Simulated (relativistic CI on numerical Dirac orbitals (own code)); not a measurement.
**Ds⁹⁸⁺: sensitivity of the levels to the model**

Base calculation: Dirac-Coulomb-Breit CI, orbitals from a KLI potential per configuration, QED by a radiative potential, unscaled Slater integrals.

Configuration list (outside the closed core [Ne]): 3s², 3s3p, 3p², 3s3d, 3d², 3p3d, 3p4s, 3s4s, 3d4s, 3s4p, 3s4d, 3s4f, 3s5s, 3s5p, 4s², 3s5d. Levels of other configurations are missing.

The lowest level and the first level of each name with at least 55 % of one term (blank where a level has no safe partner in the second run):

```
    Level  Base (eV)  Shift (eV)
  3s² ¹S0       0.00        0.00
3s3p ³P°0     266.19       -4.31
3s3p ³P°1     294.76       -3.65
  3p² ³P0     630.81       -7.93
3s3p ³P°2    3023.87       -4.51
3s3p ¹P°1    3085.45       -2.28
  3p² ³P1    3359.85       -4.37
 3s3d ³D1    3375.99       -5.24
3p3d ³F°2    3657.29       -5.11
 3s3d ³D3    3885.23       -4.99
 3s3d ¹D2    3913.74       -7.25
  3p² ³P2    6128.45       -4.81
  3p² ¹S0    6162.25       -2.38
3p3d ³P°0    6460.78       -5.34
  3d² ³F2    6776.84       -5.42
  3d² ³P0    6824.10       -6.84
3p3d ³F°4    6934.72       -5.03
3p3d ³D°3    6981.40       -4.90
3p3d ¹P°1    7003.43       -6.10
  3d² ³F3    7280.26       -5.13
  3d² ¹G4    7303.03       -5.13
  3d² ³P1    7310.72       -5.50
```

At this charge energies of transitions that change n are usually good to better than 1 %, and those within a shell (Δn = 0) to a few per cent.

(1) One thing was changed in a second run, which moved the levels as shown. Which?
A. Breit term removed
B. QED terms removed
C. P86 correlation estimate
D. configuration mixing switched off

## Answers

(1) D. Configuration mixing switched off. Without mixing, levels that were pushed by configurations of the same parity and J return to their single-configuration places.

LS names give the leading component of a level, which can be under half, so a name can repeat, a term be missing and a line seem to break the LS rules.

Run times: of two timed runs behind this, the shorter took 0.53 s of wall time and the longer 0.62 s, on one thread (processor not recorded).
